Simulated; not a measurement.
The numbers below are computed, except where a source is named.
Problem. Pa, 91 electrons, occupied as [Rn] 5f2 6d1 7s2. Level of theory: scalar-relativistic Kohn-Sham, r2SCAN, spin-unpolarised, spherical densities, finite nucleus; meta-GGA in the generalised Kohn-Sham scheme; Fermi nuclear charge, rms radius 5.6995 fm; hard spherical wall at 20 bohr (a radial shooting solver on a logarithmic mesh with Libxc functionals). Some entries of the table are withheld. Estimate them.

orbital,occ.,eigenvalue (hartree),r(max) (bohr)
1s,2,(1),0.008288
2s,2,(2),0.04911
2p,6,-646.2536,0.04184
3s,2,-195.3785,0.1388
3p,6,-159.4907,0.1413
3d,10,-127.6672,0.1156
4s,2,-49.72770,(3)
4p,6,-37.95501,0.3301
4d,10,-25.83545,0.3335
4f,14,-12.94446,0.2915
5s,2,-10.98589,0.6474
5p,6,-7.38213,0.7179
5d,10,(4),0.8143
6s,2,-1.71929,1.390
6p,6,(5),1.654
7s,2,-0.15637,3.620
6d,1,-0.08358,2.451
5f,2,-0.07584,1.110
7p,0,-0.03706,4.860
7d,0,0.03570,12.86
6f,0,0.05575,13.82

Solution. 
(1) 1s eigenvalue (hartree): -4153.316
(2) 2s eigenvalue (hartree): -774.6764
(3) 4s r(max) (bohr): 0.3096
(4) 5d eigenvalue (hartree): -3.49190
(5) 6p eigenvalue (hartree): -0.85264

The run behind this needed 0.14 s of wall time on one thread (processor not recorded).
